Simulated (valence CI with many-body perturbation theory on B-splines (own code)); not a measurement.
## E1 transitions of Th⁸³⁺

Method: valence CI with perturbative core correlation (CI+MBPT): five valence electrons over a frozen Dirac-Fock core [He], radial functions for each j: 11 s, 11 p, 10 d, 8 f, 5 g, 2 h, with the one-electron correlation potential Σ1, the two-electron term Σ2, the three-electron term Σ3, Breit, model QED; selected CI, second order for the rest, scaled by the run's own slope (own B-spline code, finite nucleus).

The last digits are not significant, and no measured levels were compared; by estimate large intervals hold to a few tenths of a per cent, small ones and those within an open d or f shell to about a per cent. Among the levels kept, up to 7100 cm⁻¹ of a level comes from second order outside the variational space, and about a tenth of that is noise between levels of different J, which matters for small intervals.

Lines 151 to 200 of 600 in falling wavelength, among levels below 22264 eV, chosen from the strongest by gf and those to the six lowest levels. Wavelengths and rates use the calculated energies. Electric multipoles are in the length gauge, E1 and E2 with the static RPA response of the core. Weak lines are less certain than strong ones. Lines between different terms over intervals too small for the method are left out, as are lines whose strength nearly cancels. The highest levels of a list are the least certain.

Levels are named by their leading jj configuration (3d3/2^4 stands for four electrons in 3d with j = 3/2), which in mixed levels can hold well under half, so a name can repeat and another be missing. Letters in brackets count levels of one name in rising energy.

```tsv
λ vac (nm)	Upper	Lower	A (s⁻¹)	log gf	Branch %
1.028	(2s 2p1/2 2p3/2^2 3p3/2) J=3/2 [e]	(2s 2p1/2 2p3/2^2 3s) J=3/2 [b]	3.91e+12	-0.61	0.6
1.026	(2s^2 2p1/2 2p3/2 3p3/2) J=3/2 [b]	(2s^2 2p1/2 2p3/2 3s) J=3/2 [b]	3.34e+12	-0.68	21.4
1.025	(2s 2p1/2 2p3/2^2 3p3/2) J=5/2 [b]	(2s 2p1/2 2p3/2^2 3s) J=5/2 [b]	6.92e+12	-0.18	0.6
1.024	(2s 2p1/2^2 2p3/2 3p3/2) J=3/2 [a]	(2s 2p1/2^2 2p3/2 3s) J=5/2	1.95e+12	-0.91	0.2
1.024	(2s 2p1/2 2p3/2^2 3p3/2) J=5/2 [e]	(2s 2p1/2 2p3/2^2 3s) J=3/2 [b]	7.26e+12	-0.16	2.8
1.019	(2s^2 2p1/2 2p3/2 3p3/2) J=5/2 [b]	(2s^2 2p1/2 2p3/2 3s) J=3/2 [b]	5.84e+12	-0.26	30.8
1.018	(2s 2p1/2^2 2p3/2 3p3/2) J=3/2 [b]	(2s 2p1/2^2 2p3/2 3s) J=1/2	6.53e+12	-0.39	1.3
1.014	(2s 2p1/2^2 2p3/2 3p3/2) J=1/2 [b]	(2s 2p1/2^2 2p3/2 3s) J=1/2	9.38e+12	-0.54	5.8
1.014	(2s^2 2p1/2 2p3/2 3p3/2) J=3/2 [b]	(2s^2 2p1/2 2p3/2 3s) J=1/2	3.71e+12	-0.64	23.8
1.011	(2s^2 2p1/2 2p3/2 3p3/2) J=5/2 [b]	(2s^2 2p1/2 2p3/2 3s) J=5/2	6.08e+12	-0.25	32.1
1.009	(2s 2p1/2 2p3/2^2 3p3/2) J=3/2 [b]	(2s 2p1/2 2p3/2^2 3s) J=3/2 [a]	2.95e+12	-0.75	0.3
1.006	(2s 2p1/2 2p3/2^2 3p3/2) J=3/2 [f]	(2s 2p1/2 2p3/2^2 3s) J=5/2 [c]	1.83e+12	-0.95	0.4
1.006	(2s 2p1/2^2 2p3/2 3p3/2) J=5/2 [a]	(2s 2p1/2^2 2p3/2 3s) J=5/2	6.24e+12	-0.25	0.9
1.003	(2s^2 2p1/2 2p3/2 3p3/2) J=3/2 [b]	(2s^2 2p1/2 2p3/2 3s) J=3/2 [a]	4.13e+12	-0.60	26.5
1.001	(2s 2p1/2 2p3/2^2 3p3/2) J=1/2 [d]	(2s 2p1/2 2p3/2^2 3s) J=3/2 [d]	3.91e+12	-0.93	0.8
0.9981	(2s^2 2p3/2^2 3p3/2) J=3/2 [a]	(2s^2 2p3/2^2 3s) J=3/2	9.00e+12	-0.27	26.6
0.9971	(2s 2p1/2 2p3/2^2 3p3/2) J=3/2 [f]	(2s 2p1/2 2p3/2^2 3s) J=3/2 [c]	7.72e+12	-0.34	1.7
0.9934	(2s 2p1/2 2p3/2^2 3p3/2) J=1/2 [d]	(2s 2p1/2 2p3/2^2 3s) J=1/2 [b]	5.87e+12	-0.76	1.3
0.9932	(2s 2p1/2 2p3/2^2 3p3/2) J=5/2 [b]	(2s 2p1/2 2p3/2^2 3s) J=7/2	2.71e+12	-0.62	0.2
0.9926	(2s^2 2p1/2 2p3/2 3p3/2) J=1/2 [b]	(2s^2 2p1/2 2p3/2 3s) J=3/2 [b]	1.01e+13	-0.53	38.3
0.9864	(2s^2 2p3/2^2 3p3/2) J=3/2 [a]	(2s^2 2p3/2^2 3s) J=5/2	2.33e+12	-0.87	6.9
0.6159	(2s^2 2p1/2^2 5p1/2) J=1/2	(2s^2 2p1/2^2 4d3/2) J=3/2	2.71e+13	-0.51	13.4
0.6115	(2s^2 2p1/2^2 5s) J=1/2	(2s^2 2p1/2^2 4p3/2) J=3/2	5.35e+13	-0.22	19.7
0.5842	(2s^2 2p1/2^2 5p3/2) J=3/2	(2s^2 2p1/2^2 4d5/2) J=5/2	1.36e+13	-0.56	13.0
0.5720	(2s^2 2p1/2^2 5g7/2) J=7/2	(2s^2 2p1/2^2 4f7/2) J=7/2	7.42e+12	-0.54	3.4
0.5681	(2s^2 2p1/2^2 5g9/2) J=9/2	(2s^2 2p1/2^2 4f7/2) J=7/2	2.10e+14	1.01	97.8
0.5606	(2s^2 2p1/2^2 5f5/2) J=5/2	(2s^2 2p1/2^2 4d5/2) J=5/2	8.69e+12	-0.61	2.3
0.5593	(2s^2 2p1/2^2 5g7/2) J=7/2	(2s^2 2p1/2^2 4f5/2) J=5/2	2.07e+14	0.89	94.4
0.5542	(2s^2 2p1/2^2 5f7/2) J=7/2	(2s^2 2p1/2^2 4d5/2) J=5/2	1.28e+14	0.67	34.1
0.5394	(2s^2 2p1/2^2 5d3/2) J=3/2	(2s^2 2p1/2^2 4p3/2) J=3/2	1.31e+13	-0.64	4.1
0.5338	(2s^2 2p1/2^2 5f5/2) J=5/2	(2s^2 2p1/2^2 4d3/2) J=3/2	1.21e+14	0.49	31.3
0.5262	(2s^2 2p1/2^2 5d5/2) J=5/2	(2s^2 2p1/2^2 4p3/2) J=3/2	6.94e+13	0.24	9.1
0.5029	(2s^2 2p1/2^2 5s) J=1/2	(2s^2 2p1/2^2 4p1/2) J=1/2	1.54e+13	-0.93	5.6
0.4855	(2s^2 2p1/2^2 5p1/2) J=1/2	(2s^2 2p1/2^2 4s) J=1/2	4.54e+13	-0.49	22.4
0.4531	(2s^2 2p1/2^2 5d3/2) J=3/2	(2s^2 2p1/2^2 4p1/2) J=1/2	4.35e+13	-0.27	13.6
0.4470	(2s^2 2p1/2^2 5p3/2) J=3/2	(2s^2 2p1/2^2 4s) J=1/2	1.81e+13	-0.66	17.3
0.3127	(2s 2p1/2 2p3/2^2 3p3/2) J=7/2 [a]	(2s^2 2p1/2 2p3/2 3p3/2) J=5/2 [a]	2.01e+13	-0.63	21.0
0.3127	(2s 2p1/2 2p3/2^2 3d5/2) J=9/2 [a]	(2s^2 2p1/2 2p3/2 3d5/2) J=7/2 [a]	1.71e+13	-0.60	78.0
0.3125	(2s 2p1/2 2p3/2^2 3s) J=5/2 [a]	(2s^2 2p1/2 2p3/2 3s) J=3/2 [a]	2.26e+13	-0.70	11.2
0.3125	(2s 2p1/2 2p3/2^2 3d5/2) J=9/2 [b]	(2s^2 2p1/2 2p3/2 3d5/2) J=7/2 [b]	9.64e+12	-0.85	27.0
0.3125	(2s 2p1/2 2p3/2^2 3p3/2) J=7/2 [b]	(2s^2 2p1/2 2p3/2 3p3/2) J=5/2 [b]	1.41e+13	-0.78	4.5
0.3121	(2s 2p1/2 2p3/2^2 3p1/2) J=3/2 [a]	(2s^2 2p1/2 2p3/2 3p1/2) J=1/2	1.92e+13	-0.95	3.9
0.3118	(2s 2p1/2 2p3/2^2 3d3/2) J=5/2 [a]	(2s^2 2p1/2 2p3/2 3d3/2) J=3/2 [a]	1.46e+13	-0.89	1.7
0.3115	(2s 2p1/2 2p3/2^2 3p1/2) J=5/2 [a]	(2s^2 2p1/2 2p3/2 3p1/2) J=3/2 [a]	2.16e+13	-0.72	2.4
0.3113	(2s^2 2p3/2^2 3d5/2) J=9/2	(2s^2 2p1/2 2p3/2 3p3/2) J=7/2	8.83e+12	-0.89	53.8
0.3112	(2s 2p1/2 2p3/2^2 3d3/2) J=7/2 [a]	(2s^2 2p1/2 2p3/2 3d3/2) J=5/2 [a]	1.62e+13	-0.73	1.1
0.3106	(2s 2p1/2 2p3/2^2 3d5/2) J=11/2	(2s^2 2p1/2 2p3/2 3d5/2) J=9/2	1.84e+13	-0.50	97.5
0.3104	(2s 2p1/2 2p3/2^2 3s) J=7/2	(2s^2 2p1/2 2p3/2 3s) J=5/2	2.25e+13	-0.59	8.7
0.3102	(2s 2p1/2 2p3/2^2 3p1/2) J=5/2 [b]	(2s^2 2p1/2 2p3/2 3p1/2) J=3/2 [b]	2.05e+13	-0.75	2.6
0.3101	(2s 2p1/2 2p3/2^2 3d3/2) J=7/2 [b]	(2s^2 2p1/2 2p3/2 3d3/2) J=5/2 [b]	1.56e+13	-0.75	0.5
```

Question: How does gf follow from A for the line at 1.019 nm?

Answer: gf = 1.4992 × (2J+1)_upper × A / σ², with σ = 9814018 cm⁻¹ and 2J+1 = 6: gf = 0.545.

The run behind this needed 2.5 min on one thread of Arm Neoverse V2. The host was shared with other jobs.
